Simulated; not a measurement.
The numbers below are computed, except where a source is named.
Neutral lawrencium, configuration [Rn] 5f14 7s2 7p1.

Code: a radial shooting solver on a logarithmic mesh with Libxc functionals. Model: scalar-relativistic Kohn-Sham, exchange-only LDA, spin-polarised, spherical densities, finite nucleus; open shells are filled with parallel spins first (spin-orbit coupling, left out, can overturn this in heavy ions); Fermi nuclear charge, rms radius 5.95 fm (estimated from 0.836 A^(1/3) + 0.57 fm).

Energy parts (eV):
| part | energy |
|---|---|
| total | -1019419.71 |
| kinetic | 1266983.20 |
| electron-nucleus | -2644193.68 |
| Hartree | 372839.33 |
| exchange | -15048.56 |

Orbitals (lengths in bohr, moments of r in powers of bohr; r(90%) holds 90 % of the orbital's charge):
orbital,occ.,eigenvalue (eV),<1/r>,r(90%)
1s up,1,-153637.3,152.9,0.0215
1s down,1,-153637.3,152.9,0.0215
2s up,1,-30063.40,36.12,0.0754
2s down,1,-30063.40,36.12,0.0754
2p up,3,-23825.43,27.98,0.0761
2p down,3,-23825.43,27.98,0.0761
3s up,1,-7854.094,13.13,0.183
3s down,1,-7854.094,13.13,0.183
3p up,3,-6165.273,10.89,0.197
3p down,3,-6165.273,10.89,0.197
3d up,5,-4948.354,9.951,0.186
3d down,5,-4948.353,9.951,0.186
4s up,1,-2126.476,5.760,0.380
4s down,1,-2126.474,5.760,0.380
4p up,3,-1577.559,4.885,0.421
4p down,3,-1577.558,4.885,0.421
4d up,5,-1114.102,4.400,0.444
4d down,5,-1114.100,4.400,0.444
4f up,7,-654.1811,4.059,0.443
4f down,7,-654.1798,4.059,0.443
5s up,1,-498.8249,2.690,0.753
5s down,1,-498.8229,2.690,0.753
5p up,3,-320.4298,2.263,0.866
5p down,3,-320.4281,2.263,0.866
5d up,5,-159.1789,1.905,1.02
5d down,5,-159.1759,1.905,1.02
5f up,7,-13.1140,1.344,1.58
5f down,7,-13.1032,1.345,1.58
6s up,1,-72.2018,1.137,1.67
6s down,1,-72.1875,1.137,1.67
6p up,3,-31.3765,0.8589,2.19
6p down,3,-31.3540,0.8594,2.19
7s up,1,-6.0744,0.3706,5.00
7s down,1,-5.5686,0.3823,4.82
7p up,1,-1.6437,0.2275,8.25
7p down,0,-0.7436,0.2322,8.50

The highest occupied level is 7p up at -1.644 eV. The electron density at the nucleus is 1.773e+07 e/bohr^3 (large components only). The density falls to 0.001 e/bohr^3 at r = 5.27 bohr. The spin density at the nucleus is -37.58 e/bohr^3 (1s -0.27, 2s 0.03, 3s 0.05, 4s -0.01, 5s 0.08, 6s -0.31, 7s -37.16). Summed over all electrons, <r^2> = 107.0 bohr^2, which gives a Langevin (diamagnetic) susceptibility term of -84.7 x 10^-6 cm^3/mol. Spin moment in Bohr magnetons: 1.

Run time: the run behind this took 3.2 s of wall time on one thread (processor not recorded).
